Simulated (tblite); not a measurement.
Species: C₇H₁₅OP.
Structure used (GFN2-xTB), in Å, numbered top down from 1:
```
atom  x, y, z in Å
C1     3.3719    0.3932    0.1331
C2     1.9085    0.0332   -0.0841
C3     1.4668   -1.1223    0.8064
C4    -0.0145   -1.4131    0.6251
P5    -0.9919    0.0630    1.1399
O6    -0.5622    0.6591    2.4084
C7    -1.4057    1.1989   -0.2737
C8    -2.9084    0.9456   -0.0356
C9    -2.8039   -0.2763    0.9015
H10    3.6652    1.2167   -0.5137
H11    4.0110   -0.4602   -0.0843
H12    3.5365    0.6917    1.1654
H13    1.7459   -0.2273   -1.1337
H14    1.2822    0.9002    0.1521
H15    2.0571   -2.0160    0.5876
H16    1.6377   -0.8479    1.8499
H17   -0.3328   -2.2287    1.2814
H18   -0.2542   -1.6784   -0.4047
H19   -1.0657    0.8466   -1.2453
H20   -1.0909    2.2319   -0.1371
H21   -3.4686    0.7493   -0.9493
H22   -3.3703    1.7892    0.4749
H23   -3.4080   -0.2126    1.8043
H24   -3.0174   -1.2160    0.3958
```

Method: GFN2-xTB as coded in tblite; computed harmonic values from a numerical Hessian at the method's own geometry, unscaled. This tight-binding method is rough: wavenumbers can miss measured ones by several per cent, in bad cases by 10 to 20. One conformer, not necessarily the lowest.

Harmonic wavenumbers (cm⁻¹): 26.2, 55.6, 88.3, 100.4, 160.5, 179.3, 227.5, 246.3, 275.9, 308.9, 322.9, 457.2, 548.0, 674.1, 692.7, 710.7, 738.6, 775.1, 807.4, 823.4, 887.8, 908.9, 925.2, 986.0, 995.0, 1026.0, 1039.1, 1043.4, 1089.9, 1119.9, 1141.9, 1165.9, 1176.4, 1190.3, 1209.8, 1219.5, 1259.4, 1275.7, 1277.7, 1279.3, 1300.8, 1365.8, 1415.0, 1423.4, 1430.6, 1432.8, 1477.9, 1482.3, 1485.1, 1501.6, 1504.0, 2935.7, 2939.1, 2958.9, 2960.7, 2975.1, 2984.1, 2985.5, 2997.1, 2999.8, 3004.4, 3004.8, 3013.9, 3029.4, 3038.1, 3044.3.

A = 2612, B = 791.4, C = 750.0 MHz; mass 146.086 u (most abundant isotopes); point group C1, symmetry number 1.

What is the zero-point energy?

½Σν̃ = 45563 cm⁻¹ = 130.27 kcal/mol.

What is S at 400 K and 1 bar for an ideal gas of classical rigid rotors and harmonic oscillators?

Translation 42.33, rotation 30.59, vibration 47.32: S = 120.2 cal/(mol K).

And Cp and H(400 K) − H(0)?

Cp = 55.60 cal/(mol K), of which vibrations give 47.65 (their classical limit is 66 R = 131.2); H(400 K) − H(0) = 12.66 kcal/mol without the zero-point energy, 9.48 from vibrations.

Which modes carry the vibrational entropy at 400 K?

26.2 cm⁻¹: 6.68; 55.6 cm⁻¹: 5.19; 88.3 cm⁻¹: 4.27; 100.4 cm⁻¹: 4.02; 160.5 cm⁻¹: 3.11; 179.3 cm⁻¹: 2.89 cal/(mol K); the other 60 give 21.15 together.

Blend soft modes into free rotors: weight 1/[1 + (100 cm⁻¹/ν̃)⁴] for the oscillator and the rest for a rotor with moment μB/(μ + B), μ = h/(8π²ν), B = 10⁻⁴⁴ kg m². What vibrational entropy results?

42.65 cal/(mol K) in place of 47.32, which changes −T·S at 400 K by +1.87 kcal/mol.

What must be added to the electronic energy to get the Gibbs energy at 400 K and 1 bar?

ZPE + [H(400 K) − H(0)] − T·S = 130.27 + 12.66 − 48.10 = 94.83 kcal/mol.

Hindered rotation and anharmonicity are outside this model. Other conformers, if any are populated, would add a mixing term that is left out. The structure is chiral; the term R ln 2 for an equal mix with its mirror image is left out.
